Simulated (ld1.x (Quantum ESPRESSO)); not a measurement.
# Pseudopotential generation for gold: TM, PBE, scalar-relativistic.

ld1.x (Quantum ESPRESSO) 7.5 was run on this input:

```
&input
   title='Au', zed=79., rel=1, dft='PBE', iswitch=3,
   config='[Xe] 4f14 5d10 6s1 6p0',
   nld=4, rlderiv=4.30, eminld=-8.0, emaxld=5.0, deld=0.04
 /
 &inputp
   pseudotype=2, tm=.true., lloc=0,
   nlcc=.true., rcore=0.70,
   file_pseudopw='Au.UPF', file_wfcaegen='ae.wfc', file_wfcncgen='nc.wfc', file_beta='beta', file_chi='chi'
 /
4
6P  2  1   0.00   0.00  3.95  3.95  0.0
5D  3  2  10.00   0.00  2.00  2.00  0.0
4F  4  3  14.00   0.00  0.85  0.85  0.0
6S  1  0   1.00   0.00  2.40  2.40  0.0
 &test
   configts(1)='4f14 5d10 6s1 6p0'
 /
```

Command:

```bash
ld1.x < Au.in > Au.out
```

Resulting log (shortened: banner, matrices, multipoles, cross overlaps and the repeated all-electron block are left out):

```
Program LD1 v.7.5
     --------------------------- All-electron run ----------------------------

     Au
     scalar relativistic calculation

     atomic number is 79.00
     dft =PBE   lsd =0 sic =0 latt =0  beta=0.20 tr2=1.0E-14
     Exchange-correlation= PBE
                           (   1   4   3   4   0   0   0)
     mesh =1279 r(mesh) = 100.03820 a.u. xmin = -7.00 dx = 0.01250
     1 Ry =  13.60569312 eV, c = 137.03599908

     n l     nl                  e(Ry)          e(Ha)          e(eV)
     1 0     1S 1( 2.00)     -5937.8510     -2968.9255    -80788.5789
     2 0     2S 1( 2.00)     -1047.6448      -523.8224    -14253.9334
     2 1     2P 1( 6.00)      -905.5357      -452.7678    -12320.4405
     3 0     3S 1( 2.00)      -247.2699      -123.6349     -3364.2783
     3 1     3P 1( 6.00)      -206.0597      -103.0298     -2803.5848
     4 0     4S 1( 2.00)       -53.6700       -26.8350      -730.2170
     4 1     4P 1( 6.00)       -40.1602       -20.0801      -546.4072
     3 2     3D 1(10.00)      -162.0868       -81.0434     -2205.3027
     5 0     5S 1( 2.00)        -7.9649        -3.9825      -108.3683
     5 1     5P 1( 6.00)        -4.3939        -2.1969       -59.7817
     4 2     4D 1(10.00)       -23.9531       -11.9765      -325.8979
     4 3     4F 1(14.00)        -5.9624        -2.9812       -81.1221
     5 2     5D 1(10.00)        -0.5054        -0.2527        -6.8769
     6 0     6S 1( 1.00)        -0.4235        -0.2117        -5.7619
     6 1     6P 1( 0.00)        -0.0566        -0.0283        -0.7702

     final scf error:  3.7E-15 reached in  36 iterations

     Etot =  -38023.750736 Ry,  -19011.875368 Ha, -517339.483893 eV

     Ekin =   42555.914499 Ry,   21277.957249 Ha,  579002.713236 eV
     Encl =  -94627.523971 Ry,  -47313.761986 Ha,-1287473.052139 eV
     Eh   =   14772.435361 Ry,    7386.217681 Ha,  200989.222207 eV
     Exc  =    -724.576625 Ry,    -362.288312 Ha,   -9858.367198 eV

     normalization and overlap integrals

     s(1S/1S) =  1.000000  <r> =   0.0169  <r2> =    0.0004  r(max) =   0.0104
     s(2S/2S) =  1.000000  <r> =   0.0711  <r2> =    0.0060  r(max) =   0.0604
     s(2P/2P) =  1.000000  <r> =   0.0642  <r2> =    0.0050  r(max) =   0.0501
     s(3S/3S) =  1.000000  <r> =   0.1838  <r2> =    0.0386  r(max) =   0.1704
     s(3P/3P) =  1.000000  <r> =   0.1851  <r2> =    0.0397  r(max) =   0.1683
     s(4S/4S) =  1.000000  <r> =   0.4070  <r2> =    0.1869  r(max) =   0.3841
     s(4P/4P) =  1.000000  <r> =   0.4335  <r2> =    0.2136  r(max) =   0.4038
     s(3D/3D) =  1.000000  <r> =   0.1677  <r2> =    0.0329  r(max) =   0.1378
     s(5S/5S) =  1.000000  <r> =   0.9270  <r2> =    0.9644  r(max) =   0.8441
     s(5P/5P) =  1.000000  <r> =   1.0731  <r2> =    1.3040  r(max) =   0.9565
     s(4D/4D) =  1.000000  <r> =   0.4584  <r2> =    0.2428  r(max) =   0.4088
     s(4F/4F) =  1.000000  <r> =   0.4987  <r2> =    0.3015  r(max) =   0.3746
     s(5D/5D) =  1.000000  <r> =   1.6193  <r2> =    3.1846  r(max) =   1.2129
     s(6S/6S) =  1.000000  <r> =   2.8675  <r2> =    9.5123  r(max) =   2.3234
     s(6P/6P) =  1.000000  <r> =   5.0740  <r2> =   31.4105  r(max) =   3.6439

     ------------------------ End of All-electron run ------------------------

     --------------------- Generating NC pseudopotential ---------------------

      Generating local pot.: lloc=0, matching radius rcloc =   2.4000

      Computing core charge for nlcc:

       r > 0.71 : true rho core
       r < 0.71 : rho core = a sin(br)/r    a=  34.65  b=   3.40

      Integrated core pseudo-charge :  15.38

      Wfc   6P  rcut= 3.977  Using Troullier-Martins method

      Wfc   5D  rcut= 2.025  Using Troullier-Martins method

      Wfc   4F  rcut= 0.844  Using Troullier-Martins method

     ------------------- End of pseudopotential generation -------------------

     Computing logarithmic derivative in   4.31381

       Warning: n=4, l=3 expected 0 nodes, found 1
       Setting wfc to zero for this iteration
       (This warning will only be printed once per wavefunction)

     Computing logarithmic derivative in   4.31381
     Computing the partial wave expansion
       no projector for channel:   0
     R is outside the sphere for l=    1 j= 0.00
     R is outside the sphere for l=    2 j= 0.00
     R is outside the sphere for l=    3 j= 0.00

     ---------------------- Testing the pseudopotential ----------------------

     Au
     scalar relativistic calculation

     atomic number is 79.00   valence charge is 25.00
     dft =PBE   lsd =0 sic =0 latt =0  beta=0.20 tr2=1.0E-14
     mesh =1279 r(mesh) = 100.03820 xmin = -7.00 dx = 0.01250

     n l     nl             e AE (Ry)        e PS (Ry)    De AE-PS (Ry)
     4 3     4F   1(14.00)       -5.96237       -5.96243        0.00007
     3 2     5D   1(10.00)       -0.50544       -0.50545        0.00000
     1 0     6S   1( 1.00)       -0.42349       -0.42350        0.00000
     2 1     6P   1( 0.00)       -0.05661       -0.05661        0.00000

     eps = 5.3E-15  iter = 25

     Etot =  -38023.750736 Ry,  -19011.875368 Ha, -517339.483893 eV
     Etotps =  -729.833196 Ry,    -364.916598 Ha,   -9929.886496 eV

     Ekin =    1129.282810 Ry,     564.641405 Ha,   15364.675364 eV
     Encl =   -1098.609882 Ry,    -549.304941 Ha,  -14947.348922 eV
     Ehrt =     619.040138 Ry,     309.520069 Ha,    8422.470144 eV
     Ecxc =    -108.786776 Ry,     -54.393388 Ha,   -1480.119493 eV
     (Ecc =     -32.625585 Ry,     -16.312793 Ha,    -443.893704 eV)
     Epseu=   -1270.759485 Ry,    -635.379743 Ha,  -17289.563588 eV

     ---------------------- End of pseudopotential test ----------------------
```

Generation and configuration tests took about 2.6 s on one core of a shared server CPU.
